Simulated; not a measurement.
Species: the fermium ion Fm13+. Configuration: [Rn] 5f1 (not the ground configuration).

All-electron calculation, Dirac Kohn-Sham, PBE, spin-unpolarised, spherical densities, finite nucleus; open shells are shared between the two j in proportion to 2j + 1; Fermi nuclear charge, rms radius 5.89 fm (estimated from 0.836 A^(1/3) + 0.57 fm). Program: a radial shooting solver on a logarithmic mesh with Libxc functionals.

Energy parts (hartree):
part                       energy
total                 -34830.7005
kinetic                44851.7665
electron-nucleus      -91092.3517
Hartree                11959.1220
exchange-correlation    -549.2373

Orbitals (lengths in bohr, moments of r in powers of bohr; r(max) is where P^2 peaks):
| orbital | occ. | eigenvalue (hartree) | r(max) |
|---|---|---|---|
| 1s1/2 | 2 | -5233.305 | 0.006922 |
| 2s1/2 | 2 | -1017.936 | 0.04254 |
| 2p1/2 | 2 | -986.2873 | 0.02952 |
| 2p3/2 | 4 | -771.4977 | 0.03955 |
| 3s1/2 | 2 | -271.1994 | 0.1207 |
| 3p1/2 | 2 | -256.3796 | 0.1110 |
| 3p3/2 | 4 | -205.8117 | 0.1307 |
| 3d3/2 | 4 | -182.4554 | 0.09986 |
| 3d5/2 | 6 | -172.7429 | 0.1049 |
| 4s1/2 | 2 | -79.63641 | 0.2675 |
| 4p1/2 | 2 | -72.71644 | 0.2625 |
| 4p3/2 | 4 | -58.94895 | 0.2996 |
| 4d3/2 | 4 | -48.01527 | 0.2861 |
| 4d5/2 | 6 | -45.56749 | 0.2963 |
| 4f5/2 | 6 | -31.19066 | 0.2469 |
| 4f7/2 | 8 | -30.50776 | 0.2513 |
| 5s1/2 | 2 | -25.71385 | 0.5419 |
| 5p1/2 | 2 | -22.81447 | 0.5518 |
| 5p3/2 | 4 | -19.09682 | 0.6224 |
| 5d3/2 | 4 | -14.75979 | 0.6529 |
| 5d5/2 | 6 | -14.17078 | 0.6736 |
| 6s1/2 | 2 | -10.32029 | 1.054 |
| 6p1/2 | 2 | -9.21346 | 1.104 |
| 5f5/2 | 0.428571 | -9.10215 | 0.7452 |
| 5f7/2 | 0.571429 | -8.97931 | 0.7558 |
| 6p3/2 | 4 | -8.17061 | 1.232 |
| 6d3/2 | 0 | -6.57454 | 1.371 |
| 6d5/2 | 0 | -6.41417 | 1.407 |
| 7s1/2 | 0 | -5.48422 | 1.903 |
| 7p1/2 | 0 | -5.00771 | 2.014 |
| 7p3/2 | 0 | -4.59954 | 2.197 |

The highest occupied level is 6p3/2 at -222.33 eV. The density falls to 0.001 e/bohr^3 at r = 2.49 bohr.

Time and hardware: the run behind this needed 0.27 s (wall time) on one thread (processor not recorded).
